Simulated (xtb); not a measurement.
C5H11O3, charge -1, singlet, geometry from GFN2-xTB (a state made from the parent by changing its charge). Base run: GFN2-xTB in xtb 6.7.1.

Input for xtb:
```
$ xtb mol.xyz --gfn 2 --chrg -1 --json

# file mol.xyz
19

C     -3.93813186     0.42639056    -0.18092036
O     -2.66673274     0.37620914     0.39975709
C     -1.67106276    -0.04251117    -0.51103363
C     -0.30625530    -0.04512537     0.17319723
O      0.62913748    -0.50248614    -0.75970812
C      1.92040989    -0.78570668    -0.19492530
C      2.73596814     0.41856462     0.40718386
O      3.94841891     0.08901534     0.74170506
H     -4.25123502    -0.56067449    -0.54990048
H     -3.96872453     1.13338012    -1.02186076
H     -4.62798104     0.75731419     0.59446895
H     -1.89534388    -1.05535982    -0.88046116
H     -1.63840267     0.63301139    -1.37882993
H     -0.33803835    -0.70667956     1.05412469
H     -0.07216048     0.96936563     0.52334192
H      2.49653426    -1.20090522    -1.02455141
H      1.81384710    -1.56113191     0.57912330
H      2.65500603     1.24483778    -0.38776092
H      2.09434067     0.81526367     1.27726250
```

Each row names what was changed in the base input (with any setting that the change needs).

```
change         ΔE vs base (kJ/mol)  HOMO-LUMO gap (eV)  G_solv (kcal/mol)  SCF cycles
-------------  -------------------  ------------------  -----------------  ----------
base                          0.00                5.74                  -          11
acc = 30                      0.00                5.75                  -           8
etemp = 10000               -15.03                6.39                  -          11
etemp = 1000                  0.00                5.74                  -          11
etemp = 5000                 -0.28                5.77                  -          11
alpb = dmf                  -259.2                7.47             -63.75          11
acc = 0.1                     0.00                5.74                  -          13
alpb = chcl3                -279.3                7.72             -69.65          11
```

ALPB and GBSA are two models with their own fitted parameters for each solvent, which aren't always the measured dielectric constant.
